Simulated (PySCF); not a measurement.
## Charge-transfer reorganisation: `InChI=1S/C3H4OSi/c4-2-1-3(2)5/h1H,5H3`

Geometry (Å), atoms numbered from 1 in this order:
```xyz
9

O     2.4361   -1.4321    0.4326
C     1.7389   -0.4887    0.1709
C     1.5301    0.8662   -0.2046
C     0.4239    0.1048    0.0034
Si   -1.4525    0.0138    0.0205
H     1.8490    1.8732   -0.4837
H    -1.8766   -0.3711    1.4011
H    -2.0380    1.3378   -0.3583
H    -1.8651   -1.0396   -0.9562
```

Computed with UKS PBE0/cc-pVDZ four-point reorganisation energy, gas phase (PySCF 2.14.0). Geometry: PBE0/cc-pVDZ.

**Question.** What is the inner reorganisation energy for hole transfer, with the ionisation energy?

**Answer.** λ = 0.275 (surface of the oxidised species) + 0.347 (surface of the starting species) = 0.622 eV. The ionisation energy is 8.92 eV vertical and 8.65 eV adiabatic without zero-point energy; at the relaxed geometry of the oxidised species the two energies differ by 8.30 eV. Largest bond changes: C4–Si5 1.879 → 1.948 Å, C3–C4 1.359 → 1.326 Å, C4–C2 1.452 → 1.482 Å, O1–C2 1.202 → 1.184 Å, Si5–H9 1.495 → 1.486 Å. ⟨S²⟩ of the relaxed oxidised species 0.757.

The PySCF run behind this (9 atoms in its input) took 0.04 s (wall time) on one thread of Arm Neoverse V2, with a peak memory of 0.53 GiB. The host was shared with other jobs, which can slow a run.
